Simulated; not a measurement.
Calculated with an electronic-structure code (gas phase, PBE0-D4/def2-TZVP geometries, no zero-point term in ΔE). CCSD(T)/CBS adds triple-zeta CCSD(T) − MP2 to the extrapolated MP2 energy (def2 sets, frozen cores). Double bonds are as drawn, so ΔE can hold a change between cis and trans. DFT in def2-TZVPP. Each species was taken in one conformer, which may not be the lowest.

`B/C=C/O[SiH3]` + `C[SiH2]BS` → `BB[SiH2]C` + `[SiH3]O/C=C\S`  (redistribution)

`B/C=C/O[SiH3]`:

Z-matrix (Å, degrees):
```
Si
O 1 1.669
H 1 1.484 2 109.6
H 1 1.477 2 105.3 3 119.9
H 1 1.484 2 109.6 3 -120.2
C 2 1.335 1 125.0 3 60.5
C 6 1.345 2 123.7 1 -180.0
H 6 1.092 2 116.1 1 0.0
B 7 1.513 6 118.4 2 -180.0
H 7 1.087 6 117.2 2 0.0
H 9 1.197 7 122.0 6 180.0
H 9 1.201 7 119.0 6 -0.0
```

`C[SiH2]BS`:

```xyz
11

C     1.374    0.164   -1.119
Si   -0.409    0.185   -0.528
B    -0.549    0.273    1.472
S    -1.468   -0.878    2.441
H     1.904   -0.709   -0.730
H     1.421    0.132   -2.209
H     1.902    1.058   -0.780
H    -1.121   -1.030   -1.031
H    -1.107    1.371   -1.109
H    -0.014    1.118    2.128
H    -1.934   -1.682    1.466
```

`BB[SiH2]C`:

Cartesian coordinates in Å:
```
B 1.258 -1.041 -1.857
B 1.237 -0.363 -0.403
Si -0.574 -0.357 0.513
C -1.014 1.345 1.177
H 1.388 -2.224 -2.022
H 1.018 -0.395 -2.842
H 2.127 0.137 0.223
H -0.444 -1.336 1.635
H -1.678 -0.848 -0.361
H -0.247 1.699 1.868
H -1.970 1.314 1.705
H -1.101 2.069 0.364
```

`[SiH3]O/C=C\S`:

```xyz
11

Si   -0.487   -1.850    0.419
O     0.161   -0.329    0.325
C    -0.258    0.633   -0.537
C     0.310    1.833   -0.583
S     1.637    2.388    0.400
H    -0.333   -2.557   -0.879
H    -1.933   -1.774    0.755
H     0.270   -2.536    1.488
H    -1.086    0.384   -1.195
H    -0.064    2.563   -1.287
H     1.784    1.247    1.092
```

```csv
level,ΔE (kJ/mol)
PBE-D4,176.9
PBE0-D4,181.2
MP2/def2-TZVPP,196.7
SCS-MP2/def2-TZVPP,192.8
HF/def2-QZVPP,190.5
SCS-MP2/def2-QZVPP,190.4
MP2/CBS(def2),192.7
CCSD/CBS(def2),183.0
```

What does CCSD(T)/CBS give? (Best estimate.)

The calculation gave: +185.3 kJ/mol. The listed levels differ from it by -8.4, -4.1, 11.4, 7.5, 5.2, 5.1, 7.4, -2.3 kJ/mol.

Largest T1 diagnostic among the species: 0.014.

From PBE to PBE0 (25 % exact exchange), in def2-TZVPP and without D4, ΔE moves by +4.2 kJ/mol.

CCSD(T)/CBS has its own doubt, a few kJ/mol and more with outer-core shells, so smaller differences from it don't rank the levels.

Wall-clock times of runs on species here (11 to 12 atoms): PBE-D4/def2-TZVPP single point (4 runs), 2.5 to 4 s each on 2 to 4 threads; PBE0-D4/def2-TZVPP single point (4 runs), 2.9 to 4.3 s each on 2 to 4 threads; MP2/def2-QZVPP single point (4 runs), 21 to 37 s each on 2 to 4 threads; PBE0-D4/def2-TZVP relaxation (4 runs), 24 s to 1.8 min each on 2 to 4 threads; PBE0-D4/def2-TZVP vibrational analysis (2 runs), 2.3 to 3.5 min each on 2 threads; CCSD(T)/def2-TZVPP single point (4 runs), 2.7 to 10 min each on 2 to 4 threads. They ran on AMD EPYC 9B14 or Arm Neoverse V1. The hosts were shared, so the times are rough. The program was a development build.
